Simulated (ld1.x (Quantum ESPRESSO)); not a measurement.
## Fm (Z = 100), TM: configuration errors across variants

Fm, norm-conserving Troullier–Martins (Kleinman–Bylander form), made with ld1.x (Quantum ESPRESSO) 7.5 (LDA (PZ), scalar-relativistic). Core [Xe] 4f14 5d10 6s2, reference 5f12 6p6 6d0 7s2 7p0. Waves: 6p (bound): rc 1.40 bohr; 6d (bound, empty): rc 3.50 bohr; 5f (bound): rc 1.50 bohr; 7s (bound): rc 2.30 bohr. Local part: the s channel. Core correction: none.

All-electron excitation energies from the reference (eV): (1) 5f12 6p6 6d0 7s1 7p0 7.012; (2) 5f12 6p6 6d0 7s0 7p0 19.910; (3) 5f11 6p6 6d0 7s0 7p0 47.338; (4) 5f11 6p6 6d1 7s1 7p0 14.169; (5) 5f12 6p6 6d1 7s0 7p0 10.426; (6) 5f13 6p6 6d0 7s0 7p0 6.662; (7) 5f12 6p6 6d1 7s1 7p0 3.582; (8) 5f12 6p6 6d0 7s2 7p0 spin -0.514; (9) 5f12 6p6 6d0 7s1 7p0 spin 6.278.

Spin tests fill each open shell by Hund’s rule, majority spin first.

Tests that are not counted but printed errors over 1 eV. “local potential the d channel”: 5f11 6p6 6d1 7s1 7p0 (solver errors, printed error -2.6 eV); 5f12 6p6 6d0 7s2 7p0 (spin-polarised) (solver errors, printed error -3477 eV).

6 further variants failed, have other tests or another functional or relativity, and are left out.

A true bound ghost makes a file unfit for plane-wave use even where its test errors are small: the radial tests pick states by their node count and pass the ghost by. Where a test does run into it, the solver fails or the error is huge.

Errors AE − PS in meV (a dash: test not solved or not reliable):

| change | (1) | (2) | (3) | (4) | (5) | (6) | (7) | (8) | (9) | bound ghosts |
| --- | --- | --- | --- | --- | --- | --- | --- | --- | --- | --- |
| base | -2.6 | -19 | -470 | -287 | -13 | -487 | -4.7 | +476 | +474 | none |
| all radii scaled by about 1.23 (s 2.82, p 1.72, d 4.30, f 1.84 bohr) | -6.5 | -30 | -293 | -403 | -20 | -532 | -1.7 | +444 | +421 | none |
| wave 6d (bound): rc 3.50 bohr becomes 6d (bound): rc 3.18 bohr | – | -19 | -470 | -269 | -14 | -487 | -5.2 | +476 | +474 | none |
| local potential the d channel | -26 | -18 | -0.4 | – | -12 | -180 | -5.0 | – | +453 | s |
| wave 5f (bound): rc 1.50 bohr becomes 5f (bound): rc 1.44 bohr | – | -19 | -474 | -292 | -13 | -490 | -4.7 | +478 | +475 | none |
| core correction a·sin(br)/r model core inside 0.64 bohr | -3.4 | -25 | -513 | -316 | -15 | -507 | -5.1 | +31 | +23 | none |

Task: Give the same row for: core correction a·sin(br)/r model core inside 1.08 bohr.

Result: -3.4, -25, -506, -307, -14, -502, -5.1, +152, +145; bound ghosts: none.

Run times: 7 timed runs behind this needed 2.9 to 4.4 s of wall time each (median 3 s), on one thread (processor not recorded).
